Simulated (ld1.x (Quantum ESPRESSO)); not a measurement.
# Logarithmic derivatives: platinum (Pt), ultrasoft

```json
{
  "Element": "platinum",
  "Generator": "ld1.x (Quantum ESPRESSO) 7.5",
  "Type": "ultrasoft",
  "Functional": "PBE",
  "Relativity": "scalar-relativistic",
  "Frozen core": "[Kr] 4d10 4f14",
  "Valence charge": "18",
  "Reference configuration": "5s2 5p6 5d7 6s0 6p0 (charge +3)",
  "Partial waves": "5s (bound): rcut 1.20, rcutus 1.35 bohr; 6s (bound, empty): rcut 1.20, rcutus 1.35 bohr; 5p (bound): rcut 1.55, rcutus 1.85 bohr; 6p (bound, empty): rcut 1.55, rcutus 1.85 bohr; 5d (bound): rcut 1.55, rcutus 2.05 bohr; 5d channel at -1.95 Ry: rcut 1.55, rcutus 2.05 bohr",
  "Local potential": "all-electron potential smoothed inside 1.70 bohr (lloc = -2)",
  "Core correction": "Bessel-smoothed model core inside 1.30 bohr",
  "Augmentation charge": "built from norm-conserving waves at rcut, not smoothed further"
}
```

The phase is arctan(r·u′/u) with u = r·R(r), unwrapped; energies in Ry, scanned from -12 to 5 Ry. A pole is an energy at which the radial function vanishes at the test radius. The pseudo phase is shifted by a multiple of π to meet the all-electron one at the reference energy, and phase errors are pseudo minus all-electron; the curves can meet again beyond the range given. Levels narrower than the energy grid can be missing from the lists of poles.

Problem. For each channel, where are the poles, and over which energies does the pseudopotential scatter like the atom?

Solution.

```csv
channel,radius (bohr),reference energy (Ry),"poles, all-electron","poles, pseudo",unbroken range about the reference energy with phases within 0.05 rad,phase error 1 Ry above the reference energy (rad)
s,2.25,-2.38,"-10.04, 1.05","-10.04, -7.45, 3.06",not even at the reference energy,+0.604
p,2.25,-1.70,"-6.55, 3.37","-6.54, 0.66",not even at the reference energy,+1.423
d,2.25,-2.85,-2.20,-2.20,the whole range,-0.000
```

A Bessel basis up to 400 Ry misses an occupied level by 1.91 Ry, so cutoffs and ghosts were not judged.

Phases in the s channel:

| E (Ry) | all-electron | pseudo |
| --- | --- | --- |
| -12.00 | 1.413 | 4.555 |
| -11.52 | 1.407 | 4.548 |
| -11.04 | 1.398 | 4.539 |
| -10.56 | 1.379 | 4.520 |
| -10.08 | -1.306 | 1.835 |
| -9.60 | -1.727 | 1.413 |
| -9.12 | -1.745 | 1.394 |
| -8.64 | -1.758 | 1.379 |
| -8.16 | -1.770 | 1.360 |
| -7.68 | -1.782 | 1.296 |
| -7.20 | -1.796 | -1.747 |
| -6.72 | -1.813 | -1.785 |
| -6.24 | -1.833 | -1.807 |
| -5.76 | -1.859 | -1.830 |
| -5.28 | -1.892 | -1.857 |
| -4.80 | -1.937 | -1.890 |
| -4.32 | -2.004 | -1.933 |
| -3.84 | -2.110 | -1.994 |
| -3.36 | -2.304 | -2.086 |
| -2.88 | -2.713 | -2.236 |
| -2.40 | -3.454 | -2.514 |
| -1.92 | -4.053 | -3.038 |
| -1.44 | -4.339 | -3.690 |
| -0.96 | -4.484 | -4.109 |
| -0.48 | -4.571 | -4.328 |
| 0.00 | -4.629 | -4.452 |
| 0.48 | -4.672 | -4.530 |
| 0.96 | -4.707 | -4.585 |
| 1.44 | -4.735 | -4.625 |
| 1.92 | -4.761 | -4.657 |
| 2.40 | -4.786 | -4.683 |
| 2.88 | -4.811 | -4.705 |
| 3.36 | -4.838 | -4.724 |
| 3.84 | -4.868 | -4.743 |
| 4.32 | -4.904 | -4.760 |
| 4.80 | -4.949 | -4.777 |

Time and hardware: the run behind this took 2.7 s of wall time on one thread (processor not recorded).
